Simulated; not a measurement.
`C#CC[SiH2][GaH2]` + `C#CO` → `C#C[SiH2][GaH2]` + `C#CCO`  (formal exchange of groups at the Si–C bond)

Program: an electronic-structure code. Geometries: PBE0-D4/def2-TZVP. ΔE: electronic, gas phase. CCSD(T)/CBS is the MP2 limit (def2-TZVPP, def2-QZVPP) plus CCSD(T) − MP2 in def2-TZVPP, frozen cores. This one scheme is used for every species. DFT in def2-TZVPP. For Ga outer-core shells are correlated without core-valence functions, which leaves a few kJ/mol of doubt a bond. Scalar relativity is left out up to krypton. One conformer a species, not always the lowest.

Q: Is it downhill or uphill in electronic energy at CCSD(T)/CBS, and by how much? (Estimate.)

A: Computed: Downhill: ΔE = -23.8 kJ/mol.

Q: What do these levels give: r2SCANh-D4, B2PLYP, PBE-QIDH, BLYP, HF/def2-QZVPP, MP2/def2-QZVPP? (Best estimate.)

A: the program gave: r2SCANh-D4 -7.6, B2PLYP -29.0, PBE-QIDH -10.6, BLYP -35.9, HF/def2-QZVPP -56.1, MP2/def2-QZVPP -18.9 kJ/mol.

Largest T1 diagnostic among the species: 0.014.

In def2-TZVPP, CCSD(T) changes the Hartree–Fock value by +31.6 kJ/mol (the triples alone add +5.6 kJ/mol) and MP2 changes it by +36.8 kJ/mol. Leaving LDA and LC-ωPBE aside and taking each functional with its dispersion term where it has one, the values, not all of them listed here, spread over 27.7 kJ/mol, from B2PLYP to PBE-D4. LDA lies +32.6 kJ/mol from PBE without D4. The D4 term adds +11.8 kJ/mol with B3LYP and +6.1 kJ/mol with PBE0; it sums over pairs of atoms, weighted by their polarisabilities, and B3LYP, whose exchange is more repulsive, gets the larger term.

B3LYP here is the variant with VWN-RPA as its local correlation; programs differ in this.

Wall times of runs on species here (5 to 12 atoms): PBE-D4/def2-TZVPP single point (4 runs), 0.5 to 4 s each; PBE0-D4/def2-TZVP vibrational analysis (4 runs), 10 s to 3.6 min each. They ran on 2 to 4 threads of various AMD EPYC and Arm Neoverse processors. The hosts were shared with other jobs. The program was a development build.
